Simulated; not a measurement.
Fractional charge and spin in the 6d shell of neptunium: the spin-up occupation runs from 0 to 1 and the spin-down occupation from 0 to 1; the fullest corner is Np, [Rn] 5f(up 2, down 2) 7s(up 0.5, down 0.5) 6d(up 1, down 1). Calculated with a radial shooting solver on a logarithmic mesh with Libxc functionals: scalar-relativistic Kohn-Sham, LDA (Slater exchange, Perdew-Wang correlation), spin-polarised, spherical densities, finite nucleus; Fermi nuclear charge, rms radius of each element as measured or else 0.836 A^(1/3) + 0.57 fm. Energy (eV) minus the two flat planes that join the four corners (they meet along the diagonal where the two added fractions sum to one electron); zero is where a piecewise linear energy would lie.

down \ up       0     0.5       1
0           0.000  -0.914   0.000
0.5        -0.914   0.115  -0.739
1           0.000  -0.739   0.000

Corners above the fullest one (they belong to Np+ and the next ion): (up 1, down 0) 4.796 eV, (up 0, down 1) 4.796 eV, (up 0, down 0) 16.703 eV. With half an added electron in each spin the energy lies 0.115 eV from the planes, and with half an added electron in spin up alone -0.914 eV. The planes are only a guide here: the flat-plane condition holds for ground states with one frontier orbital, while this shell is degenerate and averaged over m.

Time and hardware: 6 timed runs behind this took 0.43 to 0.47 s of wall time each (median 0.46 s), on one thread (processor not recorded).
